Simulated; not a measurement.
Born–Oppenheimer molecular dynamics of ClH6MgNO (10 atoms, charge 0, multiplicity 1). It starts at the highest image of a converged band. Of that band: A structure lower than the last end lies on the path between it and the top, so the climb from that side starts below the end, which may itself be a saddle point or a shallow side well. A vibrational analysis at the climbing image gives one clearly imaginary mode, 320i cm⁻¹: a first-order saddle point.

Computed with an electronic-structure code, RKS r2SCAN-D4/STO-3G.

```json
{
 "ensemble": "NVE (velocity Verlet)",
 "time step": "0.5 fs",
 "steps asked": "200",
 "starting velocities drawn for": "300 K",
 "seed": "10085"
}
```

Frames 2.5 fs apart, positions in Å, forces in eV/Å.

Velocities at 5 fs (Å/ps):

```
Mg -2.80 -0.26 0.14
H -1.64 -5.44 4.55
Cl 2.38 1.88 0.54
H -23.41 -2.44 -3.15
N 0.98 0.48 2.50
H -13.51 -2.41 -3.42
O -1.25 -3.67 -3.52
H 22.74 3.75 -0.03
H 6.66 18.08 11.70
H -0.89 -19.76 -10.97
```

```xyz
10
Properties=species:S:1:pos:R:3:forces:R:3 time_fs=5 energy_less_start_eV=0.132 T=173
Mg -0.941 0.152 -0.634 -0.27 -0.15 0.30
H -0.928 1.745 -0.205 0.16 -0.21 -0.23
Cl -1.027 -0.863 -2.496 0.01 -0.03 -0.12
H 0.678 -0.363 0.683 -1.14 0.21 0.17
N -0.285 -0.980 0.851 1.57 -0.34 0.48
H 0.305 1.474 -0.090 -0.05 0.23 0.54
O 1.182 0.846 0.106 0.43 0.13 -0.82
H -0.483 -0.927 1.885 -0.24 0.33 -0.26
H 0.069 -1.965 0.761 -0.51 -0.18 -0.39
H 1.585 0.757 -0.832 0.02 -0.01 0.33
10
Properties=species:S:1:pos:R:3:forces:R:3 time_fs=7.5 energy_less_start_eV=0.145 T=161
Mg -0.949 0.151 -0.634 -0.22 -0.37 0.30
H -0.928 1.728 -0.200 0.05 0.04 -0.14
Cl -1.021 -0.858 -2.495 0.00 -0.06 -0.16
H 0.601 -0.356 0.678 0.68 0.83 -0.11
N -0.281 -0.979 0.858 -0.15 -0.07 0.36
H 0.277 1.473 -0.084 0.62 0.00 0.30
O 1.180 0.837 0.096 -0.13 0.21 -0.79
H -0.436 -0.907 1.883 -0.55 0.34 0.32
H 0.076 -1.940 0.776 -0.07 -1.12 -0.55
H 1.579 0.709 -0.845 -0.23 0.20 0.45
10
Properties=species:S:1:pos:R:3:forces:R:3 time_fs=10 energy_less_start_eV=0.137 T=169
Mg -0.957 0.149 -0.632 -0.30 -0.57 0.35
H -0.925 1.712 -0.203 0.04 0.25 -0.01
Cl -1.015 -0.854 -2.494 0.00 -0.09 -0.21
H 0.559 -0.305 0.667 1.34 0.37 -0.19
N -0.276 -0.978 0.867 -0.46 -0.76 0.31
H 0.283 1.473 -0.061 0.56 0.03 -0.10
O 1.177 0.829 0.083 -0.41 0.31 0.45
H -0.421 -0.869 1.896 -0.51 -0.06 0.02
H 0.074 -1.967 0.761 -0.28 0.32 -0.14
H 1.563 0.673 -0.836 0.02 0.19 -0.48
10
Properties=species:S:1:pos:R:3:forces:R:3 time_fs=12.5 energy_less_start_eV=0.154 T=152
Mg -0.965 0.146 -0.630 -0.40 -0.62 0.59
H -0.919 1.711 -0.207 0.16 0.25 0.03
Cl -1.009 -0.849 -2.493 0.01 -0.11 -0.27
H 0.587 -0.238 0.647 0.13 -1.08 0.16
N -0.273 -0.981 0.877 0.40 0.56 -0.16
H 0.318 1.476 -0.043 -0.28 0.34 -0.39
O 1.173 0.822 0.071 0.59 0.22 0.54
H -0.435 -0.834 1.909 -0.28 -0.49 -0.45
H 0.058 -1.981 0.738 -0.28 0.77 0.31
H 1.546 0.648 -0.851 -0.06 0.18 -0.36
10
Properties=species:S:1:pos:R:3:forces:R:3 time_fs=15 energy_less_start_eV=0.165 T=142
Mg -0.975 0.141 -0.626 -0.24 -0.41 0.84
H -0.904 1.724 -0.209 0.18 0.10 -0.03
Cl -1.003 -0.845 -2.493 0.01 -0.12 -0.30
H 0.625 -0.229 0.636 -0.65 -1.36 0.39
N -0.268 -0.980 0.886 0.45 2.22 -0.89
H 0.339 1.498 -0.047 -0.61 0.16 -0.33
O 1.171 0.816 0.061 1.24 0.20 -0.30
H -0.467 -0.827 1.900 -0.19 -0.51 -0.05
H 0.027 -1.958 0.731 0.08 -0.54 0.30
H 1.524 0.635 -0.883 -0.27 0.26 0.37
10
Properties=species:S:1:pos:R:3:forces:R:3 time_fs=17.5 energy_less_start_eV=0.072 T=231
Mg -0.985 0.136 -0.620 0.12 0.02 0.86
H -0.878 1.743 -0.214 -0.02 -0.05 -0.13
Cl -0.997 -0.841 -2.493 -0.03 -0.13 -0.26
H 0.630 -0.294 0.647 -0.23 -0.25 0.34
N -0.262 -0.972 0.891 -0.04 1.03 -1.13
H 0.328 1.525 -0.070 -0.01 -0.56 -0.04
O 1.173 0.810 0.050 0.29 0.50 -0.15
H -0.510 -0.848 1.889 -0.12 -0.17 0.40
H -0.001 -1.961 0.742 0.01 -0.55 0.15
H 1.489 0.636 -0.901 0.02 0.15 -0.04
10
Properties=species:S:1:pos:R:3:forces:R:3 time_fs=20 energy_less_start_eV=0.115 T=190
Mg -0.995 0.130 -0.612 0.41 0.42 0.68
H -0.855 1.758 -0.225 -0.31 -0.23 -0.20
Cl -0.991 -0.837 -2.494 -0.06 -0.13 -0.19
H 0.626 -0.372 0.678 1.00 1.13 0.13
N -0.256 -0.959 0.893 -1.39 -1.89 -0.05
H 0.316 1.522 -0.095 0.45 -0.73 0.24
O 1.176 0.807 0.038 -0.36 0.51 -0.04
H -0.559 -0.879 1.895 0.24 0.19 -0.20
H -0.030 -1.989 0.761 -0.26 0.69 0.01
H 1.456 0.646 -0.920 0.27 0.04 -0.38
10
Properties=species:S:1:pos:R:3:forces:R:3 time_fs=22.5 energy_less_start_eV=0.108 T=196
Mg -1.004 0.125 -0.602 0.41 0.50 0.45
H -0.849 1.760 -0.248 -0.38 -0.38 -0.18
Cl -0.985 -0.834 -2.495 -0.07 -0.12 -0.10
H 0.670 -0.393 0.717 0.22 0.87 0.00
N -0.256 -0.954 0.893 -1.09 -1.47 0.45
H 0.326 1.480 -0.106 0.01 -0.06 0.33
O 1.179 0.805 0.026 0.41 -0.03 -0.72
H -0.595 -0.899 1.892 0.35 0.43 -0.33
H -0.072 -1.985 0.780 -0.02 0.25 -0.28
H 1.436 0.659 -0.956 0.16 0.00 0.38
10
Properties=species:S:1:pos:R:3:forces:R:3 time_fs=25 energy_less_start_eV=0.145 T=161
Mg -1.012 0.122 -0.592 0.26 0.19 0.16
H -0.865 1.740 -0.282 -0.27 -0.25 -0.01
Cl -0.980 -0.830 -2.497 -0.06 -0.09 0.00
H 0.725 -0.364 0.755 -1.29 -0.11 -0.33
N -0.260 -0.954 0.896 0.30 0.49 0.02
H 0.335 1.434 -0.099 -0.66 0.66 0.19
O 1.183 0.803 0.012 1.18 -0.45 -0.37
H -0.612 -0.895 1.874 0.03 0.45 0.37
H -0.114 -1.969 0.783 0.33 -0.77 -0.42
H 1.427 0.671 -0.973 0.17 -0.13 0.40
10
Properties=species:S:1:pos:R:3:forces:R:3 time_fs=27.5 energy_less_start_eV=0.132 T=173
Mg -1.019 0.119 -0.580 0.17 -0.36 -0.23
H -0.897 1.708 -0.315 -0.13 0.23 0.24
Cl -0.974 -0.827 -2.498 -0.06 -0.05 0.13
H 0.712 -0.338 0.774 -1.06 -0.47 -0.64
N -0.263 -0.953 0.898 0.27 0.08 0.04
H 0.312 1.422 -0.081 -0.02 0.36 -0.13
O 1.190 0.800 -0.003 0.24 0.05 0.89
H -0.625 -0.865 1.873 0.03 0.14 0.24
H -0.138 -1.987 0.764 0.33 0.23 -0.06
H 1.429 0.675 -0.972 0.23 -0.21 -0.49
10
Properties=species:S:1:pos:R:3:forces:R:3 time_fs=30 energy_less_start_eV=0.143 T=163
Mg -1.026 0.115 -0.570 0.11 -0.62 -0.61
H -0.936 1.688 -0.334 -0.02 0.54 0.42
Cl -0.969 -0.824 -2.499 -0.07 -0.03 0.25
H 0.642 -0.337 0.756 0.50 -0.06 -0.61
N -0.266 -0.951 0.901 -1.17 -0.71 0.54
H 0.289 1.432 -0.070 0.84 -0.15 -0.46
O 1.199 0.797 -0.016 -0.70 0.41 0.72
H -0.635 -0.828 1.883 0.31 -0.23 -0.42
H -0.143 -1.994 0.741 0.28 0.86 0.29
H 1.442 0.669 -0.993 -0.09 -0.01 -0.10
10
Properties=species:S:1:pos:R:3:forces:R:3 time_fs=32.5 energy_less_start_eV=0.135 T=170
Mg -1.032 0.110 -0.561 -0.08 -0.29 -0.78
H -0.977 1.698 -0.329 0.13 0.22 0.38
Cl -0.963 -0.821 -2.499 -0.05 -0.01 0.33
H 0.597 -0.339 0.703 1.18 0.31 -0.27
N -0.273 -0.952 0.906 -1.52 0.25 0.00
H 0.311 1.435 -0.086 0.64 -0.07 -0.43
O 1.206 0.795 -0.026 -0.53 0.21 -0.14
H -0.629 -0.803 1.875 0.24 -0.30 0.05
H -0.130 -1.960 0.732 0.29 -0.44 0.24
H 1.451 0.661 -1.019 -0.30 0.12 0.62
```

Of the whole run (100 fs, mean temperature of the second half 167 K): The conserved energy stayed within 0.17 meV per atom of its start (net change 0.09 meV per atom), so the integration is sound. A run of 0.1 ps of so small a system gives no equilibrium averages. The orbitals stay closed-shell, which can raise the energy where a bond breaks towards radicals; this wasn't checked here. Limits of this set-up: minimal basis.

The run took 10 min on 1 thread of Intel(R) Xeon(R) Processor @ 2.70GHz (shared host), peak memory 0.13 GiB.
